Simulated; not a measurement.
Consider the ligand exchange at a B–O bond: `CC(=O)OB(Cl)Cl` + `N=C=O` → `O=C=NB(Cl)Cl` + `CC(=O)O`.

Gas-phase electronic energies from the program, PBE0-D4/def2-TZVP geometries. CBS: MP2 limit from def2 TZ/QZ plus the TZ coupled-cluster correction, frozen cores. This one scheme is used for every species. One conformer a species, not always the lowest.

| species | CCSD(T)/CBS(def2) energy (Eh) |
| --- | --- |
| `CC(=O)OB(Cl)Cl` | -1172.74575 |
| `N=C=O` | -168.51995 |
| `O=C=NB(Cl)Cl` | -1112.39409 |
| `CC(=O)O` | -228.87529 |

Work out ΔE.

ΔE = (-1112.39409) + (-228.87529) − (-1172.74575) − (-168.51995) = -0.00368 Eh = -9.7 kJ/mol.

Largest T1 diagnostic among the species: 0.018.

Leaving LDA and LC-ωPBE aside and taking each functional with its dispersion term where it has one, the values, not all of them listed here, spread over 6.6 kJ/mol, from HSE06-D4 to ωB97M-V. The D4 term adds +3.6 kJ/mol with B3LYP and +2.2 kJ/mol with PBE0; it sums over pairs of atoms, weighted by their polarisabilities, and B3LYP, whose exchange is more repulsive, gets the larger term.

B3LYP here is the variant with VWN-RPA as its local correlation; programs differ in this.

Wall times of runs on species here (4 to 10 atoms): PBE0-D4/def2-TZVP relaxation (4 runs), 13 to 81 s each; PBE0-D4/def2-TZVP vibrational analysis (4 runs), 16 s to 4 min each. They ran on 2 to 4 threads of Arm Neoverse V2 (where recorded). Some hosts were shared with other jobs. The program was a development build.
